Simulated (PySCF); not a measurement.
B3LYP has the VWN-RPA correlation part, as in Gaussian. 

Calculation: B3LYP-D3(BJ)/def2-TZVP (PySCF).

```python
import json, numpy as np
from pyscf import gto, dft
from fastk import lowrank_exchange
atoms = """
C      2.253979     0.447631    -1.163804
C      1.177138    -0.051056    -0.636713
C      0.087653    -0.544075    -0.102636
C     -0.962117     0.262526     0.505023
C     -2.070336    -0.242343     1.047977
H      3.151996     0.605098    -0.575506
H      2.296143     0.722669    -2.212569
H     -0.051836    -1.622500    -0.108182
H     -0.803101     1.335555     0.499559
H     -2.823384     0.396253     1.488596
H     -2.256133    -1.309758     1.067172
"""
def scf(charge, spin, dm0=None):
    mol = gto.M(atom=atoms, basis='def2-tzvp', ecp={}, charge=charge, spin=spin, verbose=4, max_memory=1680)
    mf = dft.KS(mol, xc='b3lyp').density_fit(auxbasis="def2-universal-jkfit")
    mf.disp = 'd3bj'
    mf.grids.level = 3
    mf.conv_tol = 1e-8
    mf.max_cycle = 60
    mf.kernel(dm0)
    if not mf.converged:
        mf = mf.newton().run(mf.mo_coeff, mf.mo_occ).undo_soscf()
    return mf
mf = scf(0, 0)
lowrank_exchange(mf)  # same exchange matrices as the stock routine, built faster for response steps
e, occ = np.ravel(mf.mo_energy), np.ravel(mf.mo_occ)
ev = 27.211386245988
occupied, empty = np.sort(e[occ > 0]) * ev, np.sort(e[occ == 0]) * ev
print("highest occupied levels (eV):", np.round(occupied[-6:], 3))
print("lowest empty levels (eV):", np.round(empty[:6], 3))
res = dict(converged=bool(mf.converged), energy=mf.e_tot, dispersion=float(mf.get_dispersion()) if mf.do_disp() else 0.0, nlc=bool(mf.do_nlc()), nao=mf.mol.nao, cycles=mf.cycles,
           occupied=occupied[-8:].tolist(), empty=empty[:8].tolist(), dipole=mf.dip_moment().tolist(), s2=float(mf.spin_square()[0]),
           mulliken=mf.mulliken_pop(verbose=3)[1].tolist(), meta_lowdin=mf.mulliken_meta(verbose=3)[1].tolist())
mf.grids = dft.gen_grid.Grids(mf.mol).set(level=1).build()  # coarser grid for the response steps
res["stable_to_uks"] = bool(mf.stability(internal=False, external=True, return_status=True)[3])
json.dump(res, open("result.json", "w"))
```

Output (fastk is a local helper that only speeds up exchange builds; the second block of atomic charges is the meta-Löwdin one):

```
nuclear repulsion = 139.183035325148
number of shells = 79
number of NR pGTOs = 278
number of NR cGTOs = 191
basis = def2-tzvp
ecp = {}

******** <class 'pyscf.df.df_jk.DFRKS'> ********
method = DFRKS
initial guess = minao
damping factor = 0
level_shift factor = 0
DIIS = <class 'pyscf.scf.diis.CDIIS'>
diis_start_cycle = 1
diis_space = 8
diis_damp = 0
SCF conv_tol = 1e-08
SCF conv_tol_grad = None
SCF max_cycles = 60
direct_scf = False
XC library pyscf.dft.libxc version 7.1.2
    S. Lehtola, C. Steigemann, M. J. T. Oliveira, and M. A. L. Marques,  SoftwareX 7, 1–5 (2018)
XC functionals = b3lyp
    P. J. Stephens, F. J. Devlin, C. F. Chabalowski, and M. J. Frisch,  J. Phys. Chem. 98, 11623 (1994)
radial grids:
    Treutler-Ahlrichs [JCP 102, 346 (1995); DOI:10.1063/1.469408] (M4) radial grids

becke partition: Becke, JCP 88, 2547 (1988); DOI:10.1063/1.454033
grids dens level: 3
symmetrized grids: False
small_rho_cutoff = 0
Initial guess from minao.
tot grids = 129440
******** <class 'pyscf.df.df.DF'> ********
auxbasis = def2-universal-jkfit
Calc dispersion correction with DFTD3.
Parameters: xc=b3lyp, version=d3bj, atm=False
init E= -194.6479512201
  HOMO = -0.276005244243514  LUMO = -0.107825504900038  gap/eV = 4.57640
cycle= 1 E= -194.110238366087  delta_E= 0.538  |g|= 0.394  |ddm|= 2.66
  HOMO = -0.180553177150355  LUMO = 0.0161388775861338  gap/eV = 5.35226
cycle= 2 E= -194.107124658524  delta_E= 0.00311  |g|= 0.411  |ddm|= 0.682
  HOMO = -0.238966408218111  LUMO = -0.0345682581317917  gap/eV = 5.56196
cycle= 3 E= -194.152023893125  delta_E= -0.0449  |g|= 0.056  |ddm|= 0.399
  HOMO = -0.239419497290786  LUMO = -0.0347855557422925  gap/eV = 5.56837
cycle= 4 E= -194.152340066576  delta_E= -0.000316  |g|= 0.0453  |ddm|= 0.0799
  HOMO = -0.238231879039315  LUMO = -0.0331185988147915  gap/eV = 5.58142
cycle= 5 E= -194.152906419979  delta_E= -0.000566  |g|= 0.00673  |ddm|= 0.0371
  HOMO = -0.238582970977973  LUMO = -0.0334644766018535  gap/eV = 5.58156
cycle= 6 E= -194.152916429905  delta_E= -1e-05  |g|= 0.00213  |ddm|= 0.00667
  HOMO = -0.238482786951646  LUMO = -0.033374191923766  gap/eV = 5.58129
cycle= 7 E= -194.15291740893  delta_E= -9.79e-07  |g|= 0.000857  |ddm|= 0.00176
  HOMO = -0.238519982658506  LUMO = -0.0333930050073548  gap/eV = 5.58179
cycle= 8 E= -194.152917592778  delta_E= -1.84e-07  |g|= 0.000197  |ddm|= 0.000739
  HOMO = -0.238519541024111  LUMO = -0.0333874242094154  gap/eV = 5.58193
cycle= 9 E= -194.15291760297  delta_E= -1.02e-08  |g|= 3.63e-05  |ddm|= 0.000197
  HOMO = -0.238517746129506  LUMO = -0.0333854259732647  gap/eV = 5.58193
cycle= 10 E= -194.152917603177  delta_E= -2.08e-10  |g|= 2.12e-05  |ddm|= 3.8e-05
  HOMO = -0.238519323797274  LUMO = -0.0333863877550584  gap/eV = 5.58195
Extra cycle  E= -194.152917602936  delta_E= 2.41e-10  |g|= 3.72e-05  |ddm|= 4.12e-05
converged SCF energy = -194.152917602936
highest occupied levels (eV): [-12.306 -11.363 -10.075  -9.032  -7.629  -6.49 ]
lowest empty levels (eV): [-0.908 -0.011  1.395  1.694  1.964  1.982]
Calc dispersion correction with DFTD3.
Parameters: xc=b3lyp, version=d3bj, atm=False
Dipole moment(X, Y, Z, Debye):  0.20382,  0.05349, -0.10317
 ** Mulliken atomic charges  **
charge of    0C =     -0.27816
charge of    1C =      0.03982
charge of    2C =     -0.16116
charge of    3C =     -0.04565
charge of    4C =     -0.26966
charge of    5H =      0.13340
charge of    6H =      0.13340
charge of    7H =      0.11686
charge of    8H =      0.10736
charge of    9H =      0.11714
charge of   10H =      0.10666
 ** Mulliken atomic charges  **
charge of    0C =     -0.29871
charge of    1C =      0.03430
charge of    2C =     -0.15502
charge of    3C =     -0.08486
charge of    4C =     -0.26565
charge of    5H =      0.14044
charge of    6H =      0.14044
charge of    7H =      0.13321
charge of    8H =      0.11870
charge of    9H =      0.12291
charge of   10H =      0.11426
tot grids = 40736
rhf_real2complex: lowest eigs of H = [0.16117044 0.18878836 0.19691042]
<class 'pyscf.df.df_jk.DFRKS'> wavefunction is stable in the real -> complex stability analysis
rhf_external: lowest eigs of H = [0.07311344 0.11894581 0.14609892]
<class 'pyscf.df.df_jk.DFRKS'> wavefunction is stable in the RHF/RKS -> UHF/UKS stability analysis
```

Cost: around 70 core-seconds (rough).
